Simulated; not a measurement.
Program: an electronic-structure code.

input.yaml

```yaml
crystal:
  periodic: [false, false, false]
  atoms:
    - { symbol: "N", position_ang: [2.096802, -2.062801, -0.07197] }
    - { symbol: C, position_ang: [1.014049, -1.325032, 0.095364] }
    - { symbol: O, position_ang: [-0.036667, -1.112785, -0.881035] }
    - { symbol: C, position_ang: [-0.689417, -0.215135, 0.161165] }
    - { symbol: Si, position_ang: [-0.891028, 1.620753, -0.363806] }
    - { symbol: O, position_ang: [0.434727, -0.488216, 1.148937] }
    - { symbol: H, position_ang: [2.631817, -1.97531, 0.864652] }
    - { symbol: H, position_ang: [-1.650875, -0.680282, 0.525444] }
    - { symbol: H, position_ang: [-1.357067, 2.37237, 0.793881] }
    - { symbol: H, position_ang: [0.394056, 2.127631, -0.821504] }
    - { symbol: H, position_ang: [-1.881096, 1.681908, -1.430729] }
basis:
  gaussian: { orbitals: STO-3G }
hamiltonian:
  xc: revpbe
  dispersion: d4
md:
  timestep: -0.5
  n_steps: 25
  ensemble: nvt_langevin
  temperature: 700.0
  initial_velocities: maxwell_boltzmann
  seed: 796532
  friction: 0.05
scf:
  lower_state_search: "off"
```

Launched with:

```bash
$ dft run input.yaml --threads 1 --pin off --max-ram 2048MiB --backend cpu --events-out ev --progress --plain --runs-dir out
```

**Question.** Does this input run?

**Answer.** The input was rejected before any iteration.

```
Error: invalid value for `md.timestep`: must be finite and > 0; got -0.5 fs
```

Run time: the revPBE-D4/STO-3G dynamics run behind this (11 atoms in its input) lasted 0.03 s of wall time on one thread of Arm Neoverse V1. The host was shared, and the program was a development build.
